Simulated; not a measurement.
All-electron atom: the dubnium ion Db4+ in [Xe] 4f14 5d10 5f14 6s1.5 6p6 6d1 6f0.5 (fractional occupations, a model configuration). Calculated with a radial shooting solver on a logarithmic mesh with Libxc functionals: scalar-relativistic Kohn-Sham, BP86, spin-polarised, spherical densities, point nucleus; open shells are filled with parallel spins first (spin-orbit coupling, left out, can overturn this in heavy ions).

Radial electron density D(r) = 4 pi r^2 rho(r):

r (bohr),D(r) (e/bohr),spin D(r)
0.0005617,24.89,0.00350
0.0006591,29.92,0.00417
0.0007735,35.82,0.00495
0.0009077,42.70,0.00584
0.001065,50.64,0.00684
0.00125,59.70,0.00794
0.001467,69.89,0.00912
0.001721,81.13,0.0103
0.00202,93.28,0.0115
0.002371,106.0,0.0126
0.002782,119.0,0.0135
0.003265,131.4,0.0140
0.003831,142.7,0.0140
0.004496,151.8,0.0133
0.005276,157.9,0.0119
0.006191,160.2,0.00956
0.007265,158.6,0.00662
0.008526,153.4,0.00344
0.01001,146.1,0.000758
0.01174,139.4,-0.000438
0.01378,136.4,0.000923
0.01617,140.3,0.00558
0.01898,152.8,0.0134
0.02227,172.6,0.0227
0.02613,194.7,0.0304
0.03067,211.2,0.0331
0.03599,214.9,0.0296
0.04223,203.8,0.0233
0.04956,184.7,0.0230
0.05816,171.2,0.0371
0.06825,174.7,0.0636
0.07945,192.7,0.0824
0.09324,210.5,0.0712
0.1094,207.2,0.0267
0.1284,179.6,-0.00815
0.1507,148.9,0.0218
0.1768,140.7,0.107
0.2075,154.2,0.152
0.2435,161.3,0.0930
0.2858,139.6,0.0176
0.3353,99.42,0.0712
0.3935,68.96,0.224
0.4618,60.51,0.277
0.5419,61.95,0.160
0.636,58.01,0.0789
0.7463,46.74,0.234
0.8758,34.38,0.557
1.028,24.80,0.839
1.206,17.61,0.973
1.415,11.62,0.980
1.661,6.743,0.902
1.949,3.360,0.755
2.287,1.475,0.571
2.684,0.6363,0.401
3.15,0.3203,0.276
3.696,0.1943,0.189
4.338,0.1184,0.118
5.09,0.06020,0.0602
5.974,0.02283,0.0228
7.01,0.006078,0.00608
8.227,0.001074,0.00107
9.654,0.0001160,0.000116

D(r) has 5 maxima, at r = 0.00629, 0.0346, 0.0994, 0.236, 0.546 bohr, and minima at 0.0138, 0.0610, 0.171, 0.466 bohr, inside which lie 1.80, 10.59, 30.36, 63.06 electrons.

The run behind this took 0.56 s of wall time on one thread (processor not recorded).
